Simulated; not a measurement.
Species: Tc I. Configuration: [Kr] 4d5 5s2. Method: scalar-relativistic Kohn-Sham, r2SCAN, spin-polarised, spherical densities, finite nucleus; open shells are filled with parallel spins first (spin-orbit coupling, left out, can overturn this in heavy ions); meta-GGA in the generalised Kohn-Sham scheme; Fermi nuclear charge, rms radius 4.4112 fm; computed with a radial shooting solver on a logarithmic mesh with Libxc functionals.

Normalised radial functions P(r) = r R(r), r in bohr:

r         4p down    4d up
0.002429   0.0026   0.0000
0.003265   0.0045   0.0000
0.004355   0.0075   0.0001
0.005855   0.0127   0.0001
0.007872   0.0213   0.0003
0.0105     0.0350   0.0006
0.01412    0.0572   0.0014
0.01898    0.0912   0.0031
0.02552    0.1403   0.0068
0.03403    0.2033   0.0142
0.04576    0.2775   0.0293
0.06152    0.3410   0.0574
0.08271    0.3542   0.1058
0.1103     0.2687   0.1770
0.1483     0.0465   0.2702
0.1994    -0.2708   0.3574
0.2681    -0.5246   0.3859
0.3576    -0.5003   0.2965
0.4808    -0.0949   0.0536
0.6464     0.5252  -0.2971
0.8621     0.9790  -0.6259
1.159      1.0131  -0.8076
1.558      0.6907  -0.7710
2.095      0.3193  -0.5815
2.794      0.1015  -0.3597
3.757      0.0229  -0.1752
5.051      0.0027  -0.0635
6.791      0.0001  -0.0154
9.058      0.0000  -0.0023
12.18      0.0000  -0.0002

4p down: eigenvalue -43.829 eV, 2 radial nodes at r = 0.155, 0.505 bohr, <r> = 1.17 bohr, 90 % of the charge inside 1.73 bohr. 4d up: eigenvalue -8.413 eV, 1 radial node at r = 0.505 bohr, <r> = 1.68 bohr, 90 % of the charge inside 2.69 bohr.

Cost: the run behind this took 0.31 s (wall time) on one thread of Arm Neoverse N1. The host was shared with other jobs.
